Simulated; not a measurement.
Reaction (formal exchange of groups at the Al–C bond): `[SiH3][CH2][AlH][CH2]Cl` + `CS[SiH3]` → `[SiH3][CH2][AlH][S][SiH3]` + `CCCl`

Calculated with an electronic-structure code (gas phase, PBE0-D4/def2-TZVP geometries, no zero-point term in ΔE). CCSD(T)/CBS adds triple-zeta CCSD(T) − MP2 to the extrapolated MP2 energy (def2 sets, frozen cores). Functionals use def2-TZVPP. B3LYP here is the variant with VWN-RPA as its local correlation; programs differ in this. Each species was taken in one conformer, which may not be the lowest. Close contacts that the SMILES don't draw, and that count in the energies: Cl···Al 2.48 Å in `[SiH3][CH2][AlH][CH2]Cl`.

Question: Is it downhill or uphill in electronic energy at CCSD(T)/CBS, and by how much? (Estimate.)

Answer: The calculation gave: Downhill: ΔE = -143.4 kJ/mol.

Question: What do these levels give: B3LYP-D4, ωB97X-V, PBE0, SCS-MP2/def2-TZVPP, CCSD/def2-TZVPP, CCSD/CBS(def2)? (An estimate is asked.)

Answer: the program gave: B3LYP-D4 -140.6, ωB97X-V -140.3, PBE0 -138.9, SCS-MP2/def2-TZVPP -144.9, CCSD/def2-TZVPP -144.7, CCSD/CBS(def2) -145.3 kJ/mol.

Largest T1 diagnostic among the species: 0.011.

The D4 term adds −4.5 kJ/mol with B3LYP and −2.8 kJ/mol with PBE0; it sums over pairs of atoms, weighted by their polarisabilities, and B3LYP, whose exchange is more repulsive, gets the larger term. From PBE to PBE0 (25 % exact exchange), in def2-TZVPP and without D4, ΔE moves by −6.9 kJ/mol.

Wall-clock times of runs on species here (8 to 14 atoms): PBE0-D4/def2-TZVPP single point (4 runs), 1.2 to 7.5 s each; wB97X-V/def2-TZVPP single point (4 runs), 3.5 to 17 s each; PBE0-D4/def2-TZVP relaxation (4 runs), 6.5 to 65 s each; PBE0-D4/def2-TZVP vibrational analysis (3 runs), 39 s to 5.4 min each. They ran on 2 to 4 threads of various AMD EPYC and Arm Neoverse processors (where recorded). Some hosts were shared with other jobs. The program was a development build.
